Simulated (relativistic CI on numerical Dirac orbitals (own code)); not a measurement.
What each ingredient does to the levels of Ra8+

Base calculation: Dirac-Coulomb-Breit CI, KLI orbitals optimised for each configuration, a model potential for QED, unscaled Slater integrals.

Configuration list (outside the closed core [Xe] 4f14): 5d¹⁰6s², 5d¹⁰6s6p, 5d¹⁰6s6d, 5d¹⁰6s5f, 5d¹⁰6s6f, 5d⁹6s²5f, 5d¹⁰6p6d, 5d¹⁰6s6g, 5d¹⁰6s7s, 5d⁹6s²6p, 5d¹⁰6p², 5d⁹5f6p², 5d¹⁰5f², 5d⁹5f³, 5d¹⁰6d², 5d⁹5f6d². Double excitations out of closed p, d and f shells are left out; levels of such configurations are missing from the list, as are those of other unlisted configurations, and high levels can miss mixing partners. These lack a partner that the ground configuration has and come out too high: 5d⁹6s²6p.

The lowest level and the first level of each name with at least 55 % of one term (blank where a level has no safe partner in the second run):

```
        Level  Base (cm⁻¹)  Shift (cm⁻¹)
  5d¹⁰6s² ¹S0            0             0
5d¹⁰6s6p ³P°0       108840        -19569
5d¹⁰6s6p ³P°1       118202        -28931
5d¹⁰6s6p ³P°2       178064        -88793
5d¹⁰6s6p ¹P°1       203153        -80517
  5d¹⁰6p² ³P0       279765        -56747
5d¹⁰6s5f ³F°2       306519       -119966
5d¹⁰6s5f ³F°3       307583       -121030
5d¹⁰6s5f ³F°4       309409       -122856
5d¹⁰6s5f ¹F°3       320430       -125252
  5d¹⁰6p² ³P1       335293       -112276
  5d¹⁰6p² ¹D2       335491              
 5d¹⁰6s6d ³D1       388572        -94092
 5d¹⁰6s6d ³D3       398731       -104252
  5d¹⁰6p² ¹S0       426749       -168015
 5d¹⁰6s7s ³S1       459729        -57491
 5d¹⁰6s7s ¹S0       470966        -61396
5d⁹6s²6p ³P°2       476107       +126850
5d¹⁰6p6d ³F°2       512893       -119188
5d⁹6s²6p ³F°2       523855        +85650
5d¹⁰6p6d ³F°3       533874       -140169
5d⁹6s²6p ³F°4       546990        +62515
```

At this charge configurations can still be misplaced by up to about 7 % of their energy. Levels and lines within the n = 5 or 6 shells can be off by up to 10 % or somewhat more, and those that change n by about 2 %, since core polarisation is missing. Levels that differ in their count of f electrons can be misplaced by several ten thousand cm⁻¹, since the correlation energy of f electrons is missing or only estimated; rates across such gaps can be off by orders of magnitude.

(1) One thing was changed in a second run, which moved the levels as shown. Which?
A. QED terms removed
B. non-relativistic limit
C. configuration mixing switched off
D. Breit term removed

Results:

(1) B. Non-relativistic limit. Without relativity the fine structure collapses and s electrons lose their extra binding.

LS names give the leading component of a level, which can be under half, so a name can repeat, a term be missing and a line seem to break the LS rules.

Of two timed runs behind this, the shorter took 1.5 s of wall time and the longer 2.1 s, on one thread of Arm Neoverse V2. The hosts were shared with other jobs, which can slow a run.
